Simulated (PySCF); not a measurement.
Isomers of C7H14O2Si, mass 158.076 u with the commonest isotopes. Method used: PBE0/pcSseg-1 in PySCF (dipole) on a GFN2-xTB geometry, gas phase. One conformer each, none proved a minimum here; rigid rotors.

Question: Order these by out-of-plane moment Σ m c² = (Ia + Ib − Ic)/2, smallest first.
A. `[CH3:1][CH:2]([CH3:3])[O:4][C@@H:5]1[CH2:6][C@:7]1([SiH3:8])[CH:9]=[O:10]` with C1–C2–O4–C5 72°, C2–O4–C5–C6 -102°, C6–C7–C9–O10 150°
B. `[CH3:1][CH2:2][CH2:3][Si@@H:4]1[CH2:5][CH2:6][C@@H:7]1[O:8][CH:9]=[O:10]` with C1–C2–C3–Si4 179°, C2–C3–Si4–C5 52°, C6–C7–O8–C9 -142°, C7–O8–C9–O10 0°, C3–Si4–C5–C6 -103°, Si4–C5–C6–C7 -18°, C5–C6–C7–O8 140°, C3–Si4–C7–C6 90°
C. `[CH3:1][CH2:2][O:3][C@H:4]1[CH:5]=[C:6]([O:7][CH3:8])[CH2:9][SiH2:10]1` with C1–C2–O3–C4 176°, C2–O3–C4–C5 166°, C5–C6–O7–C8 3°

Answer: C (32.00 u·Å²), A (78.02 u·Å²), B (115.20 u·Å²).

Question: Order these by dipole moment, largest first.
A. `[CH3:1][CH2:2][CH2:3][Si@@H:4]1[CH2:5][CH2:6][C@@H:7]1[O:8][CH:9]=[O:10]` with C1–C2–C3–Si4 179°, C2–C3–Si4–C5 52°, C6–C7–O8–C9 -142°, C7–O8–C9–O10 0°, C3–Si4–C5–C6 -103°, Si4–C5–C6–C7 -18°, C5–C6–C7–O8 140°, C3–Si4–C7–C6 90°
B. `[CH3:1][CH:2]([CH3:3])[O:4][C@@H:5]1[CH2:6][C@:7]1([SiH3:8])[CH:9]=[O:10]` with C1–C2–O4–C5 72°, C2–O4–C5–C6 -102°, C6–C7–C9–O10 150°
C. `[CH3:1][CH2:2][O:3][C@H:4]1[CH:5]=[C:6]([O:7][CH3:8])[CH2:9][SiH2:10]1` with C1–C2–O3–C4 176°, C2–O3–C4–C5 166°, C5–C6–O7–C8 3°

Answer: B (4.35 D), A (1.25 D), C (0.87 D).

Question: Order these by rotational constant B, largest first.
A. `[CH3:1][CH:2]([CH3:3])[O:4][C@@H:5]1[CH2:6][C@:7]1([SiH3:8])[CH:9]=[O:10]` with C1–C2–O4–C5 72°, C2–O4–C5–C6 -102°, C6–C7–C9–O10 150°
B. `[CH3:1][CH2:2][O:3][C@H:4]1[CH:5]=[C:6]([O:7][CH3:8])[CH2:9][SiH2:10]1` with C1–C2–O3–C4 176°, C2–O3–C4–C5 166°, C5–C6–O7–C8 3°
C. `[CH3:1][CH2:2][CH2:3][Si@@H:4]1[CH2:5][CH2:6][C@@H:7]1[O:8][CH:9]=[O:10]` with C1–C2–C3–Si4 179°, C2–C3–Si4–C5 52°, C6–C7–O8–C9 -142°, C7–O8–C9–O10 0°, C3–Si4–C5–C6 -103°, Si4–C5–C6–C7 -18°, C5–C6–C7–O8 140°, C3–Si4–C7–C6 90°

Answer: C (980.3 MHz), B (615.9 MHz), A (578.9 MHz).

| SMILES | point group | Ia (u·Å²) | Ib (u·Å²) | Ic (u·Å²) | κ | μa (D) | μb (D) | μc (D) |
| --- | --- | --- | --- | --- | --- | --- | --- | --- |
| CC(C)O[C@@H]1C[C@]1([SiH3])C=O | C1 | 235.16 | 873.04 | 952.16 | -0.94 | 3.40 | 2.68 | 0.39 |
| CCO[C@H]1C=C(OC)C[SiH2]1 | C1 | 259.43 | 820.59 | 1016.03 | -0.84 | 0.07 | 0.26 | 0.82 |
| CCC[Si@@H]1CC[C@@H]1OC=O | C1 | 376.58 | 515.52 | 661.71 | -0.25 | 0.01 | 0.33 | 1.20 |

Cost: 3 timed runs behind this (PBE0/pcSseg-1 NMR shielding; inputs of 24 atoms) needed 66 s to 1.9 min of wall time each, on one thread of Arm Neoverse N1 or Arm Neoverse V2. The hosts were shared, so the times are rough.
